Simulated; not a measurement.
Results of a calculation; reference values are marked as such.
Task: These are the eigenvalues of the occupied orbitals of an atom or ion with whole-number occupations (hartree). Code: a radial shooting solver on a logarithmic mesh with Libxc functionals. Model: scalar-relativistic Kohn-Sham, BLYP, spin-polarised, spherical densities, finite nucleus; Fermi nuclear charge, rms radius of each element as measured or else 0.836 A^(1/3) + 0.57 fm.

1s down: -4610.357
1s up: -4610.357
2s up: -874.1627
2s down: -874.1621
2p up: -718.6938
2p down: -718.6932
3s up: -224.2270
3s down: -224.2047
3p up: -181.3827
3p down: -181.3593
3d up: -145.8949
3d down: -145.8766
4s up: -59.38944
4s down: -59.37487
4p up: -45.40275
4p down: -45.39059
4d up: -31.91989
4d down: -31.90644
4f up: -17.86581
4f down: -17.84432
5s up: -14.63548
5s down: -14.56340
5p up: -10.23890
5p down: -10.14541
5d up: -5.76061
5d down: -5.64873
6s up: -3.42087
6s down: -3.31880
6p up: -2.30519
6p down: -2.22946
5f up: -1.67824

Which element is it, and in what charge state? The configuration may be excited. Open shells, if any, are filled with parallel spins first.

Result: Z = 95, americium, charge +4: Am4+ in [Rn] 5f5. The list shows which subshells hold electrons but not how many an open one holds; the 1s level, -4610.4 hartree, gives Z - s = 96.0 by -(Z - s)^2/2, which with screening and relativity narrows Z to a few neighbours, and the depths of the outer levels then fix element, charge and occupations together.

Timing: the run behind this needed 0.36 s of wall time on one thread (processor not recorded).
